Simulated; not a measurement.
Task: Calculated with a radial shooting solver on a logarithmic mesh with Libxc functionals: non-relativistic Kohn-Sham, LB94 model potential, spin-polarised, spherical densities, point nucleus; open shells are filled with parallel spins first (spin-orbit coupling, left out, can overturn this in heavy ions). Response by self-consistent Sternheimer equations with the Hartree and adiabatic LDA kernel. For heavy and open-shell atoms this level of theory can miss by tens of per cent. Rank Th6+, Th5+, Th+, Th4+, Th3+, Th (NIST ground configurations) by static dipole polarisability, largest first.

Result: Th 172.8, Th+ 108.5, Th3+ 10.72, Th4+ 8.525, Th5+ 7.141, Th6+ 6.064 bohr^3.

Timing: 6 timed runs behind this needed 1.6 to 2 s of wall time each (median 1.7 s), on one thread (processor not recorded).
